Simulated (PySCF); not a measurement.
Order these species by their calculated properties.

Species are written as SMILES; each is one conformer at its optimised geometry, gas phase, non-relativistic unless stated; the electronic structure was computed with PySCF and density fitting.

The conformers computed, where there is a choice (atom-mapped SMILES and torsion angles):
- `[CH3:1][CH2:2][CH2:3][CH:4]([O:5][CH3:6])[O:7][CH3:8]`: C1–C2–C3–C4 180°, C2–C3–C4–O5 65°, C3–C4–O5–C6 175°, C3–C4–O7–C8 -75°
- `[NH2:1][c:2]1[cH:3][cH:4][cH:5][c:6]([OH:7])[cH:8]1`: H–N1–C2–C3 22°, H–N1–C2–C3 162°, H–O7–C6–C5 1°
- `[cH:1]1[cH:2][cH:3][c:4]([CH:5]2[CH2:6][SiH2:7][CH2:8]2)[cH:9][cH:10]1`: C3–C4–C5–C6 56°
- `[CH3:1][C:2]1=[CH:3][CH:4]=[CH:5][C@H:6]1[O:7][CH:8]([F:9])[F:10]`: C5–C6–O7–C8 -74°, C6–O7–C8–F9 -162°
- `[N:1]#[C:2][c:3]1[cH:4][n:5][n:6]([CH2:7][CH:8]([F:9])[F:10])[cH:11]1`: N5–N6–C7–C8 -87°, N6–C7–C8–F9 -68°
- `[CH3:1][CH2:2][CH2:3][Si@@H:4]1[CH2:5][CH2:6][C@H:7]1[O:8][CH:9]=[O:10]`: C1–C2–C3–Si4 -178°, C2–C3–Si4–C5 -69°, C6–C7–O8–C9 133°, C7–O8–C9–O10 0°
- `[CH3:1][S:2][c:3]1[cH:4][cH:5][cH:6][s:7]1`: C1–S2–C3–C4 180°
- `[CH3:1]/[N:2]=[CH:3]\[CH:4][O-:5]`: N2–C3–C4–O5 180°

Question: Rank by HOMO energy, lowest first (PBE0/pcSseg-1 at GFN2-xTB geometries).
A. `Cc1cccc[n+]1[O-]`
B. `Nc1cccc(O)c1`
C. `CCCC(OC)OC`
D. `c1cccc(C2C[SiH2]C2)c1`
E. `O([C@@H]1C=CC=C1C)C(F)F`
F. `N#Cc1cnn(CC(F)F)c1`

Answer: F (-7.92 eV), C (-7.39 eV), D (-6.96 eV), E (-6.54 eV), A (-6.26 eV), B (-5.84 eV).

Q: Give the two extremes of that set in hartree.

A: `N#Cc1cnn(CC(F)F)c1`: -0.291 Eh; `Nc1cccc(O)c1`: -0.215 Eh.

Question: Rank by smallest rotational constant, highest first (GFN2-xTB).
A. `CCC[Si@@H]1CC[C@H]1OC=O`
B. `[CH]([O-])/C=N\C` [radical]
C. `Cc1cccc[n+]1[O-]`
D. `c1sc(SC)cc1`
E. `C1C(c2ccccc2)C[SiH2]1`

Answer: B (2.510 GHz), C (1.419 GHz), D (1.059 GHz), E (0.609 GHz), A (0.541 GHz).

Q: By how much do the two ends of that ranking differ?

A: By 1.969 GHz, between `C/N=C\[CH][O-]` [charge -1 and doublet state] and `CCC[Si@@H]1CC[C@H]1OC=O`.

Question: Rank by HOMO–LUMO gap, highest first (PBE0/pcSseg-1 at GFN2-xTB geometries).
A. `FC(F)Cn1ncc(c1)C#N`
B. `c1cccc(C2C[SiH2]C2)c1`
C. `Nc1cccc(O)c1`
D. `c1sc(SC)cc1`
E. `CCCC(OC)OC`

Answer: E (8.79 eV), A (6.96 eV), B (6.68 eV), C (6.04 eV), D (5.53 eV).

Q: By how much do the two ends of that ranking differ?

A: By 3.26 eV, between `CCCC(OC)OC` and `CSc1cccs1`.

Question: Rank by dipole moment, lowest first (PBE0/pcSseg-1 at GFN2-xTB geometries).
A. `CCCC(OC)OC`
B. `CCC[Si@@H]1CC[C@H]1OC=O`
C. `N#Cc1cnn(CC(F)F)c1`
D. `Nc1cccc(O)c1`
E. `c1ccc(C2C[SiH2]C2)cc1`
F. `Cc1cccc[n+]1[O-]`

Answer: E (0.30 D), B (0.99 D), D (1.18 D), A (1.81 D), F (3.56 D), C (4.05 D).

Timing: 9 timed runs behind this (inputs of 10 to 24 atoms) took 22 s to 2.2 min of wall time each (median 37 s), on one thread of AMD EPYC or Arm Neoverse N1 (where recorded). Some hosts were shared with other jobs.
